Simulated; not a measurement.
## Reading a saddle point

A first-order saddle point of C2H11NSi, singlet, PBE0-D4/def2-TZVP, with one imaginary mode of 1283i cm⁻¹:

Si1  (-0.580, 0.550, 0.258)
N2  (0.511, -0.745, -0.542)
C3  (0.703, -0.596, -1.982)
H4  (-0.567, 1.873, -0.412)
H5  (-1.868, -0.041, -0.294)
C6  (-0.807, 0.398, 2.107)
H7  (1.281, -0.096, 0.091)
H8  (1.274, 0.934, 0.642)
H9  (0.295, -1.700, -0.273)
H10  (-0.246, -0.650, -2.519)
H11  (1.152, 0.383, -2.164)
H12  (1.379, -1.361, -2.368)
H13  (-0.356, -0.537, 2.454)
H14  (-0.305, 1.211, 2.630)
H15  (-1.867, 0.377, 2.372)
(Å)

Basis: def2-TZVPP and def2-QZVPP; cores frozen in the correlated methods. Extrapolation: Hartree–Fock as exp(−7.88 √X), correlation as X^−2.97.

(1) Which contacts change along the imaginary mode, and what lies on either side? (Judge from chemistry; the calculation decides.)

(2) Which side is lower, and how far does the saddle lie above each? (An estimate is asked for; the value comes from the calculation.)

No T1 diagnostic of these runs exceeds 0.011.

Answers

(1) By the calculation: The step is C₂H₉NSi (CN[SiH2]C) + H₂ → CH₆Si ([CH3][SiH3]) + CH₅N ([CH3][NH2]), with the molecules in contact on both sides. Shortening one way: Si1–H8, N2–H7; lengthening the same way: Si1–N2, H7–H8.
```
  pair  one side (Å)  saddle (Å)  other side (Å)
Si1–H8          4.19        1.93            1.49
 N2–H7          2.62        1.19            1.01
Si1–N2          1.72        1.87            3.21
 H7–H8          0.75        1.17            3.20
```

(2) The calculation gives: The side with Si1–N2, H7–H8 short is lower by 21.1 kJ/mol; the saddle lies 198.9 kJ/mol above it and 177.7 kJ/mol above the other (CCSD(T) at an estimated basis limit (MP2 extrapolated from triple and quadruple zeta, plus CCSD(T) − MP2 in triple zeta); electronic energies).

Labels in which every atom is bracketed show which atoms are joined, not bond orders.

For scale, one of the runs: CCSD(T)/def2-TZVPP, 289 basis functions, launched by `dft run in.yaml --threads 8 --pin off --events-out ev --progress --plain --max-ram 19148MiB`. Hardware: 8 CPU threads of an Intel Xeon 6975P-C, shared host. Wall time 27 s; peak host memory 9.8 GiB.
